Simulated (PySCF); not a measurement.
The scaffold acetyl-X carries different groups X. All species are isolated molecules in the gas phase. One relaxed conformer stands for each flexible species; it need not be the lowest. Strings in code marks are SMILES.

The four lowest singlet excitations (Tamm–Dancoff). Computed with PBE-D3(BJ)/def2-TZVP // B3LYP-D3(BJ)/def2-TZVP run with PySCF. Excitations are Tamm–Dancoff values on a coarser integration grid. The basis has no diffuse functions, so Rydberg states are missing or too high.

```json
[
 {"state": "S1", "energy (eV)": "5.57", "wavelength (nm)": "223", "oscillator strength": "0.001"},
 {"state": "S2", "energy (eV)": "6.01", "wavelength (nm)": "206", "oscillator strength": "0.040"},
 {"state": "S3", "energy (eV)": "7.05", "wavelength (nm)": "176", "oscillator strength": "0.001"},
 {"state": "S4", "energy (eV)": "7.10", "wavelength (nm)": "175", "oscillator strength": "0.067"}
]
```

Question: Identify which member gives these states.
(A) `CC(=O)O[SiH3]` (O–C–O–Si torsion 0°)
(B) `C[C](=O)[GeH3]`
(C) `C=CC(C)=O` (C–C–C–O torsion 0°)
(D) `BC(C)=O`

Answer: A, `CC(=O)O[SiH3]` (O–C–O–Si torsion 0°)
